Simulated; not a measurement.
The numbers below are computed, except where a source is named.
Ac3+, 86 electrons, occupied as [Rn]. Level of theory: scalar-relativistic Kohn-Sham, r2SCAN, spin-polarised, spherical densities, finite nucleus; meta-GGA in the generalised Kohn-Sham scheme; Fermi nuclear charge, rms radius 5.6697 fm (a radial shooting solver on a logarithmic mesh with Libxc functionals).

Unscreened Slater integrals over Kohn-Sham orbitals (eV). They are taken over the spin-up orbitals. Empty in this configuration: 5f.

integral,value
"F0(6p,6p)",12.749
"F2(6p,6p)",7.0190
"F0(6p,6s)",13.791
"G1(6p,6s)",8.7599
"F0(6p,5d)",15.480
"F2(6p,5d)",5.2311
"G1(6p,5d)",1.6457
"G3(6p,5d)",1.5452
"F0(6p,5p)",15.843
"F2(6p,5p)",4.4317
"G0(6p,5p)",0.77034
"G2(6p,5p)",1.0608
"F0(6p,5f)",13.500
"F2(6p,5f)",6.5369
"G2(6p,5f)",5.1072
"G4(6p,5f)",3.6557
"F0(6s,6s)",15.293
"F0(6s,5d)",17.999
"G2(6s,5d)",3.2116
"F0(6s,5p)",18.557
"G1(6s,5p)",1.5904
"F0(6s,5f)",15.013
"G3(6s,5f)",5.2944
"F0(5d,5d)",25.490
"F2(5d,5d)",13.512
"F4(5d,5d)",9.1741
"F0(5d,5p)",27.550
"F2(5d,5p)",14.360
"G1(5d,5p)",17.842
"G3(5d,5p)",11.233
"F0(5d,5f)",18.240
"F2(5d,5f)",7.9520
"F4(5d,5f)",4.9143
"G1(5d,5f)",8.8939
"G3(5d,5f)",5.4281
"G5(5d,5f)",3.8462
"F0(5p,5p)",30.339
"F2(5p,5p)",16.410
"F0(5p,5f)",18.926
"F2(5p,5f)",7.2586
"G2(5p,5f)",5.1870
"G4(5p,5f)",3.5119
"F0(5f,5f)",14.878
"F2(5f,5f)",7.2827
"F4(5f,5f)",4.6809
"F6(5f,5f)",3.4058

The run behind this took 0.29 s on one thread (processor not recorded).
